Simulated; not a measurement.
Reaction (ligand exchange at a B–Cl bond): `CCB(N)Cl` + HBr → `CCB(N)Br` + HCl

Calculated with an electronic-structure code (gas phase, PBE0-D4/def2-TZVP geometries, no zero-point term in ΔE). CCSD(T)/CBS adds triple-zeta CCSD(T) − MP2 to the extrapolated MP2 energy (def2 sets, frozen cores). This one scheme is used for every species. Functionals use def2-TZVPP. For Br outer-core shells are correlated without core-valence functions, which leaves a few kJ/mol of doubt a bond. Scalar relativity is left out up to krypton. One conformer a species, not always the lowest.

```tsv
level	ΔE (kJ/mol)	difference from CCSD(T)/CBS
LDA (SPW92)	9.1	5.6
r2SCAN-D4	8.3	4.8
PBE0-D4	7.0	3.5
CAM-B3LYP-D4	10.0	6.5
ωB97M-V	8.0	4.5
PBE-QIDH	5.7	2.2
BLYP	11.4	7.9
r2SCANh	8.3	4.8
BHLYP	10.1	6.6
RPA@PBE/def2-TZVPP	4.5	1.0
HF/def2-SVP	17.1	13.6
MP2/def2-SVP	12.4	8.9
CCSD/def2-SVP	15.7	12.2
CCSD(T)/def2-SVP	15.2	11.7
HF/CBS(def2)	10.0	6.5
MP2/CBS(def2)	1.5	-2.0
CCSD(T)/CBS	3.5	0
```

Largest T1 diagnostic among the species: 0.010.

At CCSD(T), def2-SVP lies +11.7 kJ/mol from the extrapolated value and def2-TZVPP +1.3 kJ/mol. Leaving LDA and LC-ωPBE aside and taking each functional with its dispersion term where it has one, the values, not all of them listed here, spread over 5.3 kJ/mol, from PBE-QIDH to B97M-V. In def2-TZVPP, CCSD(T) changes the Hartree–Fock value by −4.8 kJ/mol (the triples alone add −0.4 kJ/mol) and MP2 changes it by −6.7 kJ/mol.

CCSD(T)/CBS has its own doubt, a few kJ/mol and more with outer-core shells, so smaller differences from it don't rank the levels.

Wall times of runs on species here (2 to 12 atoms): PBE0-D4/def2-TZVPP single point (4 runs), 0.2 to 4.1 s each; CCSD(T)/def2-SVP single point (4 runs), 0.1 to 14 s each; wB97M-V/def2-TZVPP single point (4 runs), 0.8 to 15 s each; PBE0-D4/def2-TZVP vibrational analysis (4 runs), 1.5 s to 2.9 min each. They ran on 2 to 4 threads of various AMD EPYC and Arm Neoverse processors (where recorded). Some hosts were shared, so the times are rough. The program was a development build.
